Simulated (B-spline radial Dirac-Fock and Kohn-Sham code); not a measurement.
The computed values come from a radial finite-basis atomic code: one-electron (LDA, Dirac) transition rates at Dirac-Fock energies. Free neutral atoms.

Task: Order these holes by fluorescence yield, smallest first.
A. Pb L2 (2p1/2)
B. Gd L3 (2p3/2)
C. Se L2 (2p1/2)
D. Lv M4 (3d3/2)
E. Nb M4 (3d3/2)

Result: E (0.000261), C (0.0171), D (0.110), B (0.166), A (0.388).
